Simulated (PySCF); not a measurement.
**The 30-electron isoelectronic series, non-relativistic**

All values are computed (PySCF 2.14, energy differences of UHF-based or UKS calculations, no spin-orbit coupling). Each ion has its own even-tempered basis scaled to its charge (19s13p10d5f5g for the first); frozen: [Ne]. Ionisation energies in eV, correlation energies of the ion in mhartree.

```json
{"ion": "Rb⁷⁺", "configuration": "[Ar] 3d10 4s2 (1S)", "UHF": "128.53", "LDA": "131.86", "PBE": "131.42", "PBE0": "130.91", "r2SCAN": "130.47", "MP2 (outer shells)": "130.63", "E_corr MP2": "-936.3", "NIST (with spin-orbit, Breit and QED)": "132.79 ± 0.25 (s)"}
{"ion": "Gd³⁴⁺", "configuration": "[Ar] 3d10 4s2 (1S)", "UHF": "1413.3", "LDA": "1419.5", "PBE": "1419.7", "PBE0": "1418.4", "r2SCAN": "1415.3", "MP2 (outer shells)": "1416.5", "E_corr MP2": "-954.5", "NIST (with spin-orbit, Breit and QED)": "1481 ± 5 (t)"}
{"ion": "Er³⁸⁺", "configuration": "[Ar] 3d10 4s2 (1S)", "UHF": "1709.6", "LDA": "1716.2", "PBE": "1716.5", "PBE0": "1715.1", "r2SCAN": "1711.6", "MP2 (outer shells)": "1712.9", "E_corr MP2": "-960.1", "NIST (with spin-orbit, Breit and QED)": "1803 ± 4 (t)"}
{"ion": "Hf⁴²⁺", "configuration": "[Ar] 3d10 4s2 (1S)", "UHF": "2033.2", "LDA": "2040.1", "PBE": "2040.6", "PBE0": "2039.0", "r2SCAN": "2035.2", "MP2 (outer shells)": "2036.6", "E_corr MP2": "-966.0", "NIST (with spin-orbit, Breit and QED)": "2159 ± 4 (t)"}
{"ion": "Os⁴⁶⁺", "configuration": "[Ar] 3d10 4s2 (1S)", "UHF": "2384.2", "LDA": "2391.4", "PBE": "2392.0", "PBE0": "2390.3", "r2SCAN": "2386.2", "MP2 (outer shells)": "2387.6", "E_corr MP2": "-972.0", "NIST (with spin-orbit, Breit and QED)": "2552 ± 4 (t)"}
{"ion": "Hg⁵⁰⁺", "configuration": "[Ar] 3d10 4s2 (1S)", "UHF": "2762.5", "LDA": "2770.1", "PBE": "2770.8", "PBE0": "2769.0", "r2SCAN": "2764.5", "MP2 (outer shells)": "2766.1", "E_corr MP2": "-978.0", "NIST (with spin-orbit, Breit and QED)": "2981 ± 4 (t)"}
{"ion": "Po⁵⁴⁺", "configuration": "[Ar] 3d10 4s2 (1S)", "UHF": "3168.4", "LDA": "3176.3", "PBE": "3177.2", "PBE0": "3175.2", "r2SCAN": "3170.4", "MP2 (outer shells)": "3172.1", "E_corr MP2": "-983.1", "NIST (with spin-orbit, Breit and QED)": "3450 ± 5 (t)"}
{"ion": "Ra⁵⁸⁺", "configuration": "[Ar] 3d10 4s2 (1S)", "UHF": "3601.7", "LDA": "3609.9", "PBE": "3611.0", "PBE0": "3608.9", "r2SCAN": "3603.8", "MP2 (outer shells)": "3605.6", "E_corr MP2": "-990.5", "NIST (with spin-orbit, Breit and QED)": "3959 ± 6 (t)"}
{"ion": "Pa⁶¹⁺", "configuration": "[Ar] 3d10 4s2 (1S)", "UHF": "3944.4", "LDA": "3952.8", "PBE": "3954.0", "PBE0": "3951.9", "r2SCAN": "3946.5", "MP2 (outer shells)": "3948.4", "E_corr MP2": "-993.4", "NIST (with spin-orbit, Breit and QED)": "4370 ± 12 (t)"}
{"ion": "Pu⁶⁴⁺", "configuration": "[Ar] 3d10 4s2 (1S)", "UHF": "4304.0", "LDA": "4312.7", "PBE": "4313.9", "PBE0": "4311.7", "r2SCAN": "4306.1", "MP2 (outer shells)": "4308.0", "E_corr MP2": "-997.2", "NIST (with spin-orbit, Breit and QED)": "4807 ± 24 (t)"}
{"ion": "Cf⁶⁸⁺", "configuration": "[Ar] 3d10 4s2 (1S)", "UHF": "4803.2", "LDA": "4812.2", "PBE": "4813.6", "PBE0": "4811.3", "r2SCAN": "4805.3", "MP2 (outer shells)": "4807.4", "E_corr MP2": "-1003.6", "NIST (with spin-orbit, Breit and QED)": "5430 ± 50 (t)"}
{"ion": "Sg⁷⁶⁺", "configuration": "[Ar] 3d10 4s2 (1S)", "UHF": "5888.2", "LDA": "5897.9", "PBE": "5899.6", "PBE0": "5897.0", "r2SCAN": "5890.3", "MP2 (outer shells)": "5892.6", "E_corr MP2": "-1012.3", "NIST (with spin-orbit, Breit and QED)": "6840 ± 110 (t)"}
{"ion": "Ds⁸⁰⁺", "configuration": "[Ar] 3d10 4s2 (1S)", "UHF": "6473.8", "LDA": "6483.9", "PBE": "6485.7", "PBE0": "6483.0", "r2SCAN": "6475.9", "MP2 (outer shells)": "6478.3", "E_corr MP2": "-1018.1", "NIST (with spin-orbit, Breit and QED)": "7640 ± 150 (t)"}
```

**Question.** Interpolate the row of No⁷²⁺.

**Answer.** configuration [Ar] 3d10 4s2 (1S); UHF 5335.3; LDA 5344.7; PBE 5346.2; PBE0 5343.7; r2SCAN 5337.4; MP2 (outer shells) 5339.6; E_corr MP2 -1009.1; NIST (with spin-orbit, Breit and QED) 6110 ± 70 (t).

Each ion has its own basis, so a series isn't perfectly smooth.

NIST values marked (s) are semi-empirical, (t) theoretical. Open shells are high-spin determinants of the terms that Hund's rules give.

All relativistic terms are absent from the calculated values; where these lie close to NIST, scalar and spin-orbit shifts of opposite sign can cancel.
